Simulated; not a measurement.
The gradient vanishes at this geometry of [HfCl3(OH)]+.

```xyz
6

Hf     0.1318    -0.2711    -0.1535
Cl     2.1768     1.0227    -0.2187
Cl     1.4033    -0.5429     1.8884
Cl     0.0014    -2.0804    -1.5448
O     -1.4307     0.7142     0.0056
H     -2.2827     1.1574     0.0228
```
Charge +1, spin multiplicity 2.

Problem. A frequency calculation with PBE0/def2-TZVP with def2 ECPs, unrestricted follows. What does it show?

Solution. Minimum. Modes (cm⁻¹): 55, 82, 92, 139, 160, 278 (the lowest ones). At this point <S²> = 0.76. Spin–orbit coupling is left out, which matters for heavy atoms. The multiplicity was held at 2; other spin states were not compared, and one may lie lower.
